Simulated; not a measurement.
The numbers below are computed, except where a source is named.
Problem. Pu40+, 54 electrons, occupied as [Kr] 4d10 4f8 (the NIST ground configuration). Code: a radial shooting solver on a logarithmic mesh with Libxc functionals. Model: non-relativistic Kohn-Sham, LB94 model potential, spin-polarised, spherical densities, point nucleus; open shells are filled with parallel spins first (spin-orbit coupling, left out, can overturn this in heavy ions); relativity is left out, which matters for an element this heavy. Some entries of the table are withheld. Estimate them.

orbital  occ.  eigenvalue (Ry)  <1/r> (bohr^-1)
1s down     1        -7852.060            93.48
1s up       1        -7852.059            93.48
2s down     1        -1462.242            22.20
2s up       1        -1462.207            22.20
2p down     3        -1420.111            22.26
2p up       3        -1420.086            22.26
3s up       1        -453.7951            8.798
3s down     1        -453.5467            8.808
3p up       3        -433.1161            8.768
3p down     3        -432.9183            8.776
3d up       5        -394.4526            8.716
3d down     5        -394.3650            8.722
4s up       1        -189.5108            4.160
4s down     1        -188.7120            4.149
4p up       3        -179.8444            4.103
4p down     3        -179.0349            4.092
4d up       5        -161.9981              (1)
4d down     5        -161.1651              (2)
4f up       7        -138.0552            3.818
4f down     1        -137.2494            3.819

Solution. 
(1) 4d up <1/r> (bohr^-1): 3.991
(2) 4d down <1/r> (bohr^-1): 3.983

Timing: the calculation behind this needed 0.33 s of wall time on one thread (processor not recorded).
